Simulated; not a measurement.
Values are calculated unless marked as measured or tabulated.
Excited configurations of Fr I: one electron is placed in a higher orbital outside [Rn]. The ground configuration is [Rn] 7s1. Code: a radial shooting solver on a logarithmic mesh with Libxc functionals. Model: scalar-relativistic Kohn-Sham, r2SCAN, spin-polarised, spherical densities, finite nucleus; open shells are filled with parallel spins first (spin-orbit coupling, left out, can overturn this in heavy ions); meta-GGA in the generalised Kohn-Sham scheme; Fermi nuclear charge, rms radius 5.6951 fm. Excitation = E - E(ground); binding = E(ion) - E, where the ion is the core of charge +1; n* = 1/sqrt(2 binding) in atomic units, and the quantum defect is n - n*.

outer orbital	excitation (eV)	binding (eV)	n*	quantum defect	eigenvalue (eV)	<r> (bohr)
6d	2.033	1.917	2.664	3.336	-0.634	7.451
7p	1.600	2.350	2.406	4.594	-1.363	8.123
7d	2.775	1.175	3.403	3.597	-0.618	15.35

The Delta-SCF ionisation energy is 3.950 eV (NIST Atomic Spectra Database: 4.073 eV, measured). Self-interaction in the functional shifts the binding energies and quantum defects, so they are the method's values and not measured ones.

Run times: 5 timed runs behind this needed 0.3 to 0.87 s of wall time each (median 0.35 s), on one thread (processor not recorded).
